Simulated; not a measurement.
Values are calculated unless marked as measured or tabulated.
Charge is removed step by step from the 5s1/2 level of neutral astatine, starting from [Hg] 6p5. Level of theory: Dirac Kohn-Sham, PBE, spin-unpolarised, spherical densities, finite nucleus; open shells are shared between the two j in proportion to 2j + 1; Fermi nuclear charge, rms radius 5.5391 fm (a radial shooting solver on a logarithmic mesh with Libxc functionals).

| removed (e) | E - E(0) (eV) | eigenvalue (eV) | E minus straight line (eV) |
|---|---|---|---|
| 0 | 0.000 | -185.54 | 0.000 |
| 0.125 | 23.324 | -187.66 | -0.963 |
| 0.25 | 46.916 | -189.82 | -1.658 |
| 0.375 | 70.780 | -192.01 | -2.082 |
| 0.5 | 94.919 | -194.22 | -2.230 |
| 0.625 | 119.34 | -196.47 | -2.100 |
| 0.75 | 144.04 | -198.74 | -1.686 |
| 0.875 | 169.02 | -201.04 | -0.988 |
| 1 | 194.30 | -203.36 | 0.000 |

Removing the whole electron costs 194.30 eV by Delta-SCF, against 185.54 eV from minus the eigenvalue at the starting occupation. Slater's transition state (half an electron removed) gives 194.22 eV. Integrating minus the eigenvalue over the occupation (Janak's theorem) gives 194.30 eV. The mean slope of the eigenvalue, de/dn, is 17.8 eV per electron.

Cost: 9 timed runs behind this needed 0.16 s of wall time each, on one thread (processor not recorded).
